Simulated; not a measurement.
Reactions of `NC[SiH](N)N`.

Program: an electronic-structure code. Geometries: PBE0-D4/def2-TZVP. ΔE: electronic, gas phase. CBS: MP2 limit from def2 TZ/QZ plus the TZ coupled-cluster correction, frozen cores. This one scheme is used for every species. DFT in def2-TZVPP. For Ga outer-core shells are correlated without core-valence functions, which leaves a few kJ/mol of doubt a bond. Scalar relativity is left out up to krypton. Each species was taken in one conformer, which may not be the lowest.

| reaction | CCSD(T)/CBS(def2) (kJ/mol) |
| --- | --- |
| `NC[SiH](N)N` + `FC(F)=N[SiH3]` → `N[SiH](N)F` + `NC/C(F)=N/[SiH3]` | ? |
| `NC[SiH](N)N` + `CB[SiH2]S` → `CB[SiH](N)N` + `NC[SiH2]S` | 14 |
| `NC[SiH](N)N` + `OCS` → `N[SiH](N)O` + `NCCS` | ? |
| `NC[SiH](N)N` + `NCCO` → `NC[SiH](N)O` + `NCCN` | -63 |
| `NC[SiH](N)N` + `[AlH2][SiH2]O[SiH3]` → `N[SiH](N)O[SiH3]` + `NC[SiH2][AlH2]` | -41 |
| `NC[SiH](N)N` + H–F → `N[SiH](N)F` + CH₃NH₂ | -176 |
| `NC[SiH](N)N` + `OCF` → `NCOCF` + `N[SiH2]N` | 33 |
| `NC[SiH](N)N` + `[CH3][Ga]([F])[SH]` → `NC[SiH](N)F` + `[CH3][Ga]([NH2])[SH]` | -55 |
| `NC[SiH](N)N` + H₂S → `N[SiH](N)S` + CH₃NH₂ | -84 |
| `NC[SiH](N)N` + `OCO` → `NCOCO` + `N[SiH2]N` | ? |

Fill in the missing values. (Estimate.)

The program gave: `NC[SiH](N)N` + `FC(F)=N[SiH3]` → `N[SiH](N)F` + `NC/C(F)=N/[SiH3]`: -228.4 kJ/mol; `NC[SiH](N)N` + `OCS` → `N[SiH](N)O` + `NCCS`: -198.2 kJ/mol; `NC[SiH](N)N` + `OCO` → `NCOCO` + `N[SiH2]N`: +53.9 kJ/mol.

Largest T1 diagnostic: 0.013, for `FC(F)=N[SiH3]`.

Wall-clock times of runs on species here (2 to 14 atoms): PBE0-D4/def2-TZVPP single point (28 runs), 0.15 to 7.5 s each on 2 to 4 threads, plus one NVIDIA H100 GPU for 2 of the runs; PBE0-D4/def2-TZVP vibrational analysis (19 runs), 1.2 s to 9.6 min each on 2 to 4 threads, plus one NVIDIA H100 GPU for one of the runs. They ran on various AMD EPYC, Arm Neoverse and Intel Xeon processors (where recorded). Some hosts and some GPUs were shared, and the program was a development build.
